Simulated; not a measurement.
Species: the astatine ion At81+. Configuration: [He] 2s2.

All-electron calculation, scalar-relativistic Kohn-Sham, LDA (Slater exchange, VWN5 correlation), spin-polarised, spherical densities, finite nucleus; Fermi nuclear charge, rms radius 5.5391 fm. Program: a radial shooting solver on a logarithmic mesh with Libxc functionals.

Energy parts (eV):
part                      energy
total                 -272217.11
kinetic                341556.50
electron-nucleus      -618252.02
Hartree                  6473.01
exchange-correlation    -1994.61

Orbitals (lengths in bohr, moments of r in powers of bohr; r(90%) holds 90 % of the orbital's charge):
orbital,occ.,eigenvalue (eV),<r>,r(90%),<r^4>,<1/r>
1s,2,-106564.9,0.01525,0.0280,2.903e-07,107.4
2s,2,-26637.39,0.06197,0.0960,0.00003524,26.31

The highest occupied level is 2s at -26637 eV. The electron density at the nucleus is 3.704e+06 e/bohr^3 (large components only). For comparison, the ionisation energy in NIST's Atomic Spectra Database is 26730 eV (theoretical). In exact Kohn-Sham theory the highest level is minus the ionisation energy, but local and semilocal functionals leave it too shallow, through self-interaction and a potential that decays too fast; potentials with the right tail come closer.

Beside tabulated values, note that scalar-relativistic runs lack spin-orbit coupling.

The calculation behind this took 0.04 s (wall time) on one thread (processor not recorded).
